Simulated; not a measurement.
Reactions of `COC#C[SiH3]`.

Program: an electronic-structure code. Geometries: PBE0-D4/def2-TZVP. ΔE: electronic, gas phase. CBS: MP2 limit from def2 TZ/QZ plus the TZ coupled-cluster correction, frozen cores. This one scheme is used for every species. DFT in def2-TZVPP. Elements past krypton have def2 core potentials. For Sb outer-core shells are correlated without core-valence functions, which leaves a few kJ/mol of doubt a bond. One conformer a species, not always the lowest.

| reaction | B2PLYP (eV) | PBE0-D4 (eV) | r2SCAN-D4 (eV) | CCSD(T)/CBS(def2) (eV) |
| --- | --- | --- | --- | --- |
| `COC#C[SiH3]` + `[OH][SbH2]` → `[SiH3][O][SbH2]` + `C#COC` | -0.54 | -0.45 | -0.46 | -0.55 |
| `COC#C[SiH3]` + H₂S → `[SiH3]C#CS` + CH₃OH | -0.33 | -0.31 | -0.31 | -0.37 |
| `COC#C[SiH3]` + `C=C[SiH2]N` → `C=C[SiH2]N[SiH3]` + `C#COC` | -0.08 | -0.05 | -0.03 | -0.12 |
| `COC#C[SiH3]` + PH₃ → `[SiH3]P` + `C#COC` | 0.32 | 0.22 | 0.29 | 0.28 |

Largest T1 diagnostic: 0.014, for `[OH][SbH2]`.

Wall-clock times of runs on species here: PBE0-D4/def2-TZVP vibrational analysis (10 runs), 2.9 s to 5.3 min each. They ran on 2 to 4 threads of Arm Neoverse V1 or Arm Neoverse V2 (where recorded). Some shared hosts; development build.
